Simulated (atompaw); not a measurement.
**Scattering properties, PAW (atompaw) potential for hafnium**

Hf (Z = 72), PAW, made with atompaw 4.2.0.5 (LDA (PW92), scalar-relativistic). Core [Kr] 4d10 4f14, reference 5s2 5p6 5d2 6s1 6p1. Waves: 5s (bound): rc 1.80 bohr; 6s (bound): rc 1.55 bohr; 5p (bound): rc 1.80 bohr; 6p (bound): rc 2.95 bohr; 5d (bound): rc 2.95 bohr; 5d channel at 1.9 Ry: rc 2.95 bohr. Local part: bessel scheme, radius 2.75 bohr. Core correction: smooth core density matched at 2.80 bohr. Augmentation charge: sinc compensation charge, radius 2.60 bohr; PAW radius 2.95 bohr; waves and projectors: custom polynom2 7 10 vanderbiltortho.

The phase is arctan(r·u′/u) with u = r·R(r), unwrapped; energies in Ry, scanned from -7 to 5 Ry. A pole is an energy at which the radial function vanishes at the test radius. The pseudo phase is shifted by a multiple of π to meet the all-electron one at the reference energy, and phase errors are pseudo minus all-electron; the curves can meet again beyond the range given. Levels narrower than the energy grid can be missing from the lists of poles.

**Question.** For each channel, where are the poles, and over which energies does the pseudopotential scatter like the atom?

**Answer.**

```
channel  radius (bohr)  reference energy (Ry)  poles, all-electron  poles, pseudo  unbroken range about the reference energy with phases within 0.05 rad  phase error 1 Ry above the reference energy (rad)
      s           2.96                  -0.46          -5.03, 1.33    -5.03, 1.34                                                              below 4.3                                             +0.000
      p           2.96                  -0.16          -2.68, 2.68    -2.68, 2.52                                                              below 4.3                                             -0.013
      d           2.96                  -0.30                 0.19           0.20                                                              below 5.0                                             +0.006
```

Phases in the d channel:

```json
{"E (Ry)": "-7.00", "all-electron": "1.441", "pseudo": "1.446"}
{"E (Ry)": "-6.52", "all-electron": "1.437", "pseudo": "1.441"}
{"E (Ry)": "-6.04", "all-electron": "1.431", "pseudo": "1.436"}
{"E (Ry)": "-5.56", "all-electron": "1.425", "pseudo": "1.430"}
{"E (Ry)": "-5.08", "all-electron": "1.418", "pseudo": "1.423"}
{"E (Ry)": "-4.60", "all-electron": "1.409", "pseudo": "1.415"}
{"E (Ry)": "-4.12", "all-electron": "1.399", "pseudo": "1.406"}
{"E (Ry)": "-3.64", "all-electron": "1.387", "pseudo": "1.394"}
{"E (Ry)": "-3.16", "all-electron": "1.372", "pseudo": "1.380"}
{"E (Ry)": "-2.68", "all-electron": "1.353", "pseudo": "1.360"}
{"E (Ry)": "-2.20", "all-electron": "1.325", "pseudo": "1.333"}
{"E (Ry)": "-1.72", "all-electron": "1.282", "pseudo": "1.291"}
{"E (Ry)": "-1.24", "all-electron": "1.198", "pseudo": "1.209"}
{"E (Ry)": "-0.76", "all-electron": "0.934", "pseudo": "0.947"}
{"E (Ry)": "-0.28", "all-electron": "-0.958", "pseudo": "-0.958"}
{"E (Ry)": "0.20", "all-electron": "-1.577", "pseudo": "-1.572"}
{"E (Ry)": "0.68", "all-electron": "-1.734", "pseudo": "-1.728"}
{"E (Ry)": "1.16", "all-electron": "-1.868", "pseudo": "-1.863"}
{"E (Ry)": "1.64", "all-electron": "-2.098", "pseudo": "-2.096"}
{"E (Ry)": "2.12", "all-electron": "-2.814", "pseudo": "-2.808"}
{"E (Ry)": "2.60", "all-electron": "-4.007", "pseudo": "-3.967"}
{"E (Ry)": "3.08", "all-electron": "-4.399", "pseudo": "-4.361"}
{"E (Ry)": "3.56", "all-electron": "-4.544", "pseudo": "-4.506"}
{"E (Ry)": "4.04", "all-electron": "-4.620", "pseudo": "-4.580"}
{"E (Ry)": "4.52", "all-electron": "-4.670", "pseudo": "-4.626"}
{"E (Ry)": "5.00", "all-electron": "-4.708", "pseudo": "-4.658"}
```

Time and hardware: the atompaw run behind this needed 12 s of wall time on one thread (processor not recorded).
